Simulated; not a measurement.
Gas-phase electronic energies from the program, PBE0-D4/def2-TZVP geometries. CCSD(T)/CBS is the MP2 limit (def2-TZVPP, def2-QZVPP) plus CCSD(T) − MP2 in def2-TZVPP, frozen cores. This one scheme is used for every species. DFT in def2-TZVPP. Elements past krypton have def2 core potentials. For Ge, I outer-core shells are correlated without core-valence functions, which leaves a few kJ/mol of doubt a bond. Scalar relativity is left out up to krypton. One conformer a species, not always the lowest.

`[CH3][AlH][GeH2][CH3]` + HI → `[CH3][GeH2][I]` + `[CH3][AlH2]`  (cleavage of the Ge–Al bond)

`[CH3][AlH][GeH2][CH3]`:

Z-matrix (Å, degrees):
```
C
Al 1 1.955
H 1 1.092 2 113.3
H 1 1.096 2 110.6 3 121.5
H 1 1.096 2 110.5 3 -121.4
Ge 2 2.484 1 119.9 3 -179.2
H 2 1.593 1 120.7 3 0.8
C 6 1.969 2 114.3 1 -0.8
H 6 1.549 2 110.8 1 121.2
H 6 1.549 2 110.9 1 -122.8
H 8 1.091 6 110.3 2 -60.0
H 8 1.091 6 110.4 2 179.9
H 8 1.091 6 110.3 2 59.7
```

HI:

Cartesian coordinates in Å:
```
I -0.252 0.713 0.276
H 0.252 -0.713 -0.276
```

`[CH3][GeH2][I]`:

Cartesian coordinates in Å:
```
C -1.058 0.228 -0.108
Ge 0.873 0.056 0.033
I 1.415 -2.342 0.611
H -1.524 -0.037 0.841
H -1.433 -0.435 -0.887
H -1.317 1.259 -0.358
H 1.457 0.917 1.163
H 1.587 0.354 -1.294
```

`[CH3][AlH2]`:

Cartesian coordinates in Å:
```
C -0.352 0.698 0.436
Al 0.413 -0.806 -0.541
H -1.351 0.964 0.082
H -0.454 0.434 1.495
H 0.280 1.589 0.395
H -0.526 -1.913 -1.191
H 1.990 -0.966 -0.676
```

| level | ΔE (kJ/mol) |
| --- | --- |
| ωB97X-V | -69.1 |
| PBE | -56.5 |
| PBE0 | -62.7 |
| MP2/CBS(def2) | -79.0 |

Question: What does CCSD(T)/CBS give? (Estimate.)

Answer: the program gave: -67.2 kJ/mol. The listed levels differ from it by -1.9, 10.7, 4.5, -11.8 kJ/mol.

Largest T1 diagnostic among the species: 0.011.

In def2-TZVPP, CCSD(T) changes the Hartree–Fock value by +25.5 kJ/mol (the triples alone add +1.5 kJ/mol) and MP2 changes it by +13.6 kJ/mol. From PBE to PBE0 (25 % exact exchange), in def2-TZVPP and without D4, ΔE moves by −6.2 kJ/mol.

CCSD(T)/CBS has its own doubt, a few kJ/mol and more with outer-core shells, so smaller differences from it don't rank the levels.

Wall-clock times of runs on species here (2 to 13 atoms): PBE0-D4/def2-TZVPP single point (4 runs), 0.35 to 3.9 s each on 2 to 4 threads; wB97X-V/def2-TZVPP single point (4 runs), 0.9 to 11 s each on 2 to 4 threads; PBE0-D4/def2-TZVP relaxation (4 runs), 2 to 29 s each on 2 to 4 threads; MP2/def2-QZVPP single point (2 runs), 7.5 to 33 s each on 4 threads; PBE0-D4/def2-TZVP vibrational analysis (3 runs), 3.6 to 53 s each on 2 to 4 threads; CCSD(T)/def2-QZVPP single point (2 runs), 2.6 s to 6.2 min each on 2 threads. They ran on Arm Neoverse V1 or Intel Xeon 6975P-C (where recorded). Some hosts were shared, and the program was a development build.
